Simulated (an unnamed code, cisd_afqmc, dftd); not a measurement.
System: C4H9Cl, charge 0, singlet. C4H9Cl ((2S)-2-chlorobutane, SMILES CC[C@H](C)Cl).
B3LYP-D3(BJ)/def2-TZVP minimum from the unnamed code:
```xyz
14

C      1.7005    -1.5426    -0.7727
C      0.8596    -0.2678    -0.8407
C      0.0153    -0.0484     0.4073
C     -1.0565    -1.0955     0.6379
Cl    -0.7815     1.5933     0.2941
H      2.3498    -1.6148    -1.6462
H      1.0817    -2.4403    -0.7480
H      2.3379    -1.5496     0.1148
H      1.5142     0.5955    -0.9704
H      0.1992    -0.2955    -1.7112
H      0.6601     0.0325     1.2822
H     -0.5961    -2.0729     0.7951
H     -1.6528    -0.8554     1.5169
H     -1.7218    -1.1606    -0.2244
```
Charge 0, spin multiplicity 1.

Wanted: enthalpy of formation at 298 K (by atomisation, with harmonic B3LYP-D3(BJ) thermal terms and the atoms' measured values of the G2/97 table; no spin-orbit terms), in kcal/mol. Open shells are spin-unrestricted; no spin-orbit coupling. Correlated methods leave the cores frozen. Rows without X2C or -DK are non-relativistic. AFQMC is phaseless with a CISD trial state; ± is one standard error, without the phaseless bias. Outlying blocks are dropped, and bars are widened where a walk drifts. Over all cases where full CI ran beside it in this data, AFQMC minus full CI had a median of +0.1 mEh and passed +0.4 mEh in a tenth of the cases. CBS(X,Y): correlation extrapolated as X^-3, Hartree-Fock from the larger set. A bracket is a step between two methods taken in the basis named. Functionals run without relativity, which enters their misses. '+ core + X2C': CCSD(T) terms for core correlation (cc-pwCVTZ, 1s frozen past Ne) and scalar relativity (cc-pVTZ-DK). Where a partner has so few electrons that a lower coupled-cluster level is exact, that level stands in.

| level | program | enthalpy of formation at 298 K (kcal/mol) |
|---|---|---|
| B3LYP-D3(BJ)/def2-TZVPD | unnamed code + dftd3 | -38.5 |
| PBE0-D3(BJ)/def2-TZVPD | unnamed code + dftd3 | -47.5 |
| CCSD/cc-pV(D+d)Z | unnamed code | 56.8 |
| CCSD(T)/CBS(cc-pV(T+d)Z,cc-pV(Q+d)Z) + core + X2C | unnamed code | -41.9 |
| AFQMC/CISD/cc-pV(T+d)Z | cisd_afqmc | -11.7 ± 0.5 |
| CCSD(T)/CBS(cc-pV(T+d)Z,cc-pV(Q+d)Z) + [AFQMC/CISD - CCSD(T)]/cc-pV(T+d)Z + core + X2C | unnamed code + cisd_afqmc | -42.6 ± 0.5 |
